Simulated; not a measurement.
The same redistribution along the group F, Cl, Br.

Program: an electronic-structure code. Geometries: PBE0-D4/def2-TZVP. ΔE: electronic, gas phase. CCSD(T)/CBS adds triple-zeta CCSD(T) − MP2 to the extrapolated MP2 energy (def2 sets, frozen cores). Functionals use def2-TZVPP. For Br outer-core shells are correlated without core-valence functions, which leaves a few kJ/mol of doubt a bond. Scalar relativity is left out up to krypton. Each species was taken in one conformer, which may not be the lowest.

```json
{"reaction": "`CO[Si](C)(O)F` + `O[SiH2]S[SiH3]` → `C[SiH](O)F` + `CO[SiH2]S[SiH2]O`", "CCSD(T)/CBS(def2) (kJ/mol)": "?"}
{"reaction": "`CO[Si](C)(O)Cl` + `O[SiH2]S[SiH3]` → `C[SiH](O)Cl` + `CO[SiH2]S[SiH2]O`", "CCSD(T)/CBS(def2) (kJ/mol)": "12"}
{"reaction": "`CO[Si](C)(O)Br` + `O[SiH2]S[SiH3]` → `C[SiH](O)Br` + `CO[SiH2]S[SiH2]O`", "CCSD(T)/CBS(def2) (kJ/mol)": "12"}
```

**Question.** Fill in the missing values. (Best estimate.)

**Answer.** Computed: `CO[Si](C)(O)F` + `O[SiH2]S[SiH3]` → `C[SiH](O)F` + `CO[SiH2]S[SiH2]O`: +14.1 kJ/mol.

Largest T1 diagnostic: 0.012, for `CO[SiH2]S[SiH2]O`.

Wall-clock times of runs on species here: PBE0-D4/def2-TZVP vibrational analysis (3 runs), 45 s to 2.5 min each. They ran on 2 to 4 threads of AMD EPYC 9R45 (where recorded). Some shared hosts; development build.
